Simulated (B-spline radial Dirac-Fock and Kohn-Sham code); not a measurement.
Widths and yields of inner-shell holes in Cm⁵⁺

System: curium as Cm⁵⁺ in the configuration [Rn] 5f5.

These are calculated numbers from a radial B-spline solver; the model is independent-particle radiative and Coulomb Auger rates from relativistic LDA hole-state orbitals, with Dirac-Fock energies.

Partial widths are in eV. Coster-Kronig decay leaves a hole in the same principal shell; its rates are the weakest part of the model, often 1.5 to 2.5 times too large and more for N holes. Holes without an open Auger channel, or with an unreliable SCF state, are not listed.

| hole | radiative | Auger | Coster-Kronig | total | fluorescence yield | lifetime (fs) |
| --- | --- | --- | --- | --- | --- | --- |
| K (1s) | 108 | 2.22 | 0 | 110 | 0.980 | 0.00599 |
| L1 (2s) | 3.06 | 2.31 | 11.5 | 16.9 | 0.182 | 0.0390 |
| L2 (2p1/2) | 5.24 | 3.14 | 2.53 | 10.9 | 0.480 | 0.0603 |
| L3 (2p3/2) | 4.37 | 4.82 | 0 | 9.19 | 0.475 | 0.0716 |
| M1 (3s) | 0.152 | 1.75 | 17.8 | 19.7 | 0.00770 | 0.0334 |
| M2 (3p1/2) | 0.162 | 1.86 | 13.4 | 15.4 | ? | ? |
| M3 (3p3/2) | 0.182 | 2.68 | 8.58 | 11.4 | 0.0159 | 0.0576 |
| M4 (3d3/2) | 0.239 | 3.66 | 0.135 | 4.03 | 0.0593 | 0.163 |
| M5 (3d5/2) | 0.220 | 3.93 | 0 | 4.15 | 0.0530 | 0.158 |
| N1 (4s) | 0.00962 | 0.512 | 10.3 | 10.8 | 0.000888 | 0.0608 |
| N2 (4p1/2) | 0.0116 | 0.556 | 8.69 | 9.26 | 0.00125 | 0.0711 |
| N3 (4p3/2) | 0.00813 | 0.638 | 8.23 | 8.87 | 0.000917 | 0.0742 |
| N4 (4d3/2) | 0.00537 | 0.753 | 5.10 | 5.86 | 0.000917 | 0.112 |
| N5 (4d5/2) | 0.00411 | 0.851 | 4.65 | 5.51 | 0.000745 | 0.119 |
| N6 (4f5/2) | 0.000187 | 0.395 | 0 | 0.396 | 0.000473 | 1.66 |
| N7 (4f7/2) | 0.000168 | 0.463 | 0 | 0.463 | 0.000363 | 1.42 |

Task: What are the fluorescence yield and the lifetime of the M2 (3p1/2) hole?

Result: The yield is the radiative width over the total, 0.0105, and the lifetime is ħ/Γ = 0.0427 fs.
